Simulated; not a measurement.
Q: The table gives one normalised radial function P(r) = r R(r) of Th74+ in [Ne] 3s2 3p4 (r in bohr). Calculated with a radial shooting solver on a logarithmic mesh with Libxc functionals: scalar-relativistic Kohn-Sham, PBE, spin-polarised, spherical densities, point nucleus; open shells are filled with parallel spins first (spin-orbit coupling, left out, can overturn this in heavy ions).

r	P
0.0006167	0.4160
0.0007654	0.4815
0.0009499	0.5550
0.001179	0.6364
0.001452	0.7215
0.001802	0.8153
0.002236	0.9115
0.002775	1.0052
0.003417	1.0860
0.00424	1.1496
0.005263	1.1783
0.006531	1.1536
0.008106	1.0536
0.009981	0.8652
0.01239	0.5558
0.01537	0.1246
0.01908	-0.4099
0.02349	-0.9685
0.02916	-1.4899
0.03618	-1.7975
0.04491	-1.7156
0.05529	-1.1485
0.06862	-0.0659
0.08517	1.2865
0.1057	2.4694
0.1301	3.0133
0.1615	2.7608
0.2005	1.9083
0.2488	0.9724
0.3063	0.3641
0.3802	0.0868
0.4718	0.0124

Which n and l does it have? It may be an empty orbital.

A: n = 3, l = 0: the number of nodes gives n - l - 1 = 2, the rise at small r (about r^(l+1), flatter next to the nucleus through relativity) gives l, and the extent must fit the shell. The curve is that of 3s up; the table hardly tells the two spins apart. 3s up: eigenvalue -10688.1 eV, 2 radial nodes at r = 0.0162, 0.0694 bohr, <r> = 0.143 bohr, 90 % of the charge inside 0.209 bohr.

Run time: the calculation behind this took 0.16 s (wall time) on one thread (processor not recorded).
